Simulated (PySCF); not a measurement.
CH$_{5}$Si (SMILES C[SiH2]), doublet, at a GFN2-xTB geometry; HF/6-311G** (PySCF).

This input is right and runs as meant.

Input for PySCF:
```python
from pyscf import gto, scf

mol = gto.Mole()
mol.atom = '''
    C    -1.192432   -0.167844    0.128286
    Si    0.664355    0.085045   -0.142966
    H    -1.777847    0.572435   -0.410162
    H    -1.513355   -1.150629   -0.206068
    H    -1.445252   -0.081555    1.184418
    H     1.111803    1.431801    0.190416
    H     1.478274   -0.955617    0.473202
'''
mol.basis = '6-311g**'
mol.charge = 0
mol.spin = 1
mol.verbose = 5
mol.build()

mf = scf.UHF(mol)
mf.kernel()
```

It converges to -329.68668 Eh.

Edit:
```diff
 mol.charge = 0
-mol.spin = 1
+mol.spin = 2
 mol.build()
```

Task: What does the program do after this edit?

Result: spin was given the multiplicity 2S+1, but PySCF reads 2S. The program stops before any SCF cycle: `RuntimeError: Electron number 25 and spin 2 are not consistent`.

Edit:
```diff
 mf = scf.UHF(mol)
-mf.kernel()
+mf.kernel
+print('E =', mf.e_tot)
```

Task: Predict the outcome of the edited job.

Result: mf.kernel was named but not called. No SCF is run; the script ends without an error and prints an energy of 0.

Edit:
```diff
 mol.atom = '''
-    C    -1.192432   -0.167844    0.128286
-    Si    0.664355    0.085045   -0.142966
-    H    -1.777847    0.572435   -0.410162
-    H    -1.513355   -1.150629   -0.206068
-    H    -1.445252   -0.081555    1.184418
-    H     1.111803    1.431801    0.190416
-    H     1.478274   -0.955617    0.473202
+C    -2.25336930   -0.31717955    0.24242499
+Si    1.25544843    0.16071185   -0.27016613
+H    -3.35964328    1.08174549   -0.77509390
+H    -2.85982584   -2.17437374   -0.38941231
+H    -2.73112972   -0.15411712    2.23822596
+H     2.10100333    2.70571213    0.35983452
+H     2.79353328   -1.80585526    0.89422177
 '''
```

Task: Predict the outcome of the edited job.

Result: Coordinates in bohr were typed where the program reads ångström. The run doesn't converge: `SCF not converged.`.

Edit:
```diff
 mol.spin = 1
+mol.unit = 'Bohr'
 mol.build()
```

Task: What happens when this is run?

Result: unit='Bohr' was typed over coordinates in ångström. The run ends without an error, but with the wrong result: -325.51475 Eh against -329.68668 Eh for the correct input (4.17 Eh). Signs: nuclear repulsion 105.13 Eh in place of 55.63 Eh.
